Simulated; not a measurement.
`BB[SiH2]O` + HBr → `BBBr` + silanol at 700 K and 1 bar (cleavage of the B–Si bond).

Isolated molecules relaxed with PBE0-D4/def2-TZVP; ΔE leaves out vibrations. CCSD(T)/CBS is the MP2 limit (def2-TZVPP, def2-QZVPP) plus CCSD(T) − MP2 in def2-TZVPP, frozen cores. For Br outer-core shells are correlated without core-valence functions, which leaves a few kJ/mol of doubt a bond. Scalar relativity is left out up to krypton. Each species was taken in one conformer, which may not be the lowest. Close contacts that the SMILES don't draw, and that count in the energies: H···B 1.34 Å in `BB[SiH2]O`.

```csv
species,CCSD(T)/CBS energy (Eh),H − E (kJ/mol),S (J/(mol·K))
`BB[SiH2]O`,-417.43624,245.4,445.9
HBr,-2573.91920,36.5,223.7
`BBBr`,-2624.69394,133.8,363.3
`O[SiH3]`,-366.69042,144.6,321.7
```

H − E and S are ideal-gas, rigid-rotor, harmonic terms from PBE0-D4/def2-TZVP, for one conformer and one mirror image of each species. 1 Eh = 2625.50 kJ/mol, R = 8.31446 J/(mol·K).

Problem. By hand: ΔE, ΔH, ΔS and ΔG.

Solution. ΔE = (-2624.69394) + (-366.69042) − (-417.43624) − (-2573.91920) = -0.02892 Eh = -75.9 kJ/mol. Δ(H − E) = 133.8 + 144.6 − 245.4 − 36.5 = -3.5, so ΔH = -79.4 kJ/mol. ΔS = 363.3 + 321.7 − 445.9 − 223.7 = 15.4 J/(mol·K). ΔG = -79.4 − 700 × (15.4)/1000 = -90.2 kJ/mol.

Problem. By hand: the equilibrium constant, and the temperature at which ΔG would vanish if ΔH and ΔS stayed fixed.

Solution. log₁₀ K = −ΔG/(RT ln 10) = 6.7. ΔH and −TΔS have one sign here, so there is no such temperature.

ΔH outweighs TΔS. A doubt of 5 kJ/mol in ΔE shifts log₁₀ K by 0.4 here. Other conformers and mirror images would add mixing entropy, several J/(mol·K) or more a flexible species. These are equilibria of isolated gas molecules and say nothing of rates. Largest T1 diagnostic: 0.012 (customary marks: 0.02 for closed shells, 0.045 for open ones).

Wall times of runs on species here (2 to 10 atoms): PBE0-D4/def2-TZVPP single point (4 runs), 0.5 to 2.8 s each; CCSD(T)/def2-QZVPP single point, 6.5 s; MP2/def2-QZVPP single point (3 runs), 4.3 to 19 s each; PBE0-D4/def2-TZVP relaxation (4 runs), 2.5 to 35 s each; CCSD(T)/def2-TZVPP single point (4 runs), 0.89 to 65 s each; PBE0-D4/def2-TZVP vibrational analysis (4 runs), 3.5 s to 1.9 min each. They ran on 2 threads of various AMD EPYC and Arm Neoverse processors (where recorded). Some hosts were shared, and the program was a development build.
